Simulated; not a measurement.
CH5AlOSe (`[AlH2][O]C[SeH]`), 9 atoms. Total charge 0; spin multiplicity 1. Correlated methods include outer-core shells of Se, which these sets cover unevenly. Scalar relativity is left out up to krypton. All runs use 4 threads of an Intel Xeon Platinum 8259CL on a shared host. Correlated methods freeze the cores.

**Question.** Give the basis size and wall time and peak host memory of each of these runs. RKS ωB97M-V/def2-SVP energy; RKS HSE06 (plane-wave form)-D4/def2-TZVPP energy; RKS PBE0-D4/def2-QZVPP energy; RKS PBE0-D4/def2-TZVP relaxation (9 steps); RHF-CCSD(T)/def2-SVP energy; direct RPA on PBE orbitals/def2-TZVPP energy; RKS BHLYP-D4/def2-TZVPP energy; RKS ωB97M-V/def2-QZVPP energy; RKS ωB97M-V/def2-TZVPP energy and forces; RKS ωB97X-V/def2-TZVPP energy; RHF-MP2/def2-QZVPP energy; RKS PBE0-D4/def2-TZVP frequencies. (An estimate is asked.)

**Answer.** The program gave: Other jobs shared the machine, so times are rough.

```json
{"level": "RKS BHLYP-D4/def2-TZVPP", "job": "energy", "functions": "222", "wall time": "2.8 s", "peak host memory (GiB)": "0.62"}
{"level": "RKS HSE06 (plane-wave form)-D4/def2-TZVPP", "job": "energy", "functions": "222", "wall time": "3.3 s", "peak host memory (GiB)": "0.62"}
{"level": "RHF-CCSD(T)/def2-SVP", "job": "energy", "functions": "103", "wall time": "4.1 s", "peak host memory (GiB)": "0.45"}
{"level": "RKS ωB97M-V/def2-SVP", "job": "energy", "functions": "103", "wall time": "4.2 s", "peak host memory (GiB)": "0.45"}
{"level": "direct RPA on PBE orbitals/def2-TZVPP", "job": "energy", "functions": "222", "wall time": "4.4 s", "peak host memory (GiB)": "0.55"}
{"level": "RKS ωB97X-V/def2-TZVPP", "job": "energy", "functions": "222", "wall time": "7 s", "peak host memory (GiB)": "0.72"}
{"level": "RKS PBE0-D4/def2-QZVPP", "job": "energy", "functions": "423", "wall time": "8 s", "peak host memory (GiB)": "1.6"}
{"level": "RKS ωB97M-V/def2-TZVPP", "job": "energy and forces", "functions": "222", "wall time": "10 s", "peak host memory (GiB)": "0.83"}
{"level": "RKS ωB97M-V/def2-QZVPP", "job": "energy", "functions": "423", "wall time": "18 s", "peak host memory (GiB)": "1.9"}
{"level": "RHF-MP2/def2-QZVPP", "job": "energy", "functions": "423", "wall time": "19 s", "peak host memory (GiB)": "2.3"}
{"level": "RKS PBE0-D4/def2-TZVP", "job": "relaxation (9 steps)", "functions": "177", "wall time": "31 s", "peak host memory (GiB)": "0.52"}
{"level": "RKS PBE0-D4/def2-TZVP", "job": "frequencies", "functions": "177", "wall time": "120 s", "peak host memory (GiB)": "0.54"}
```
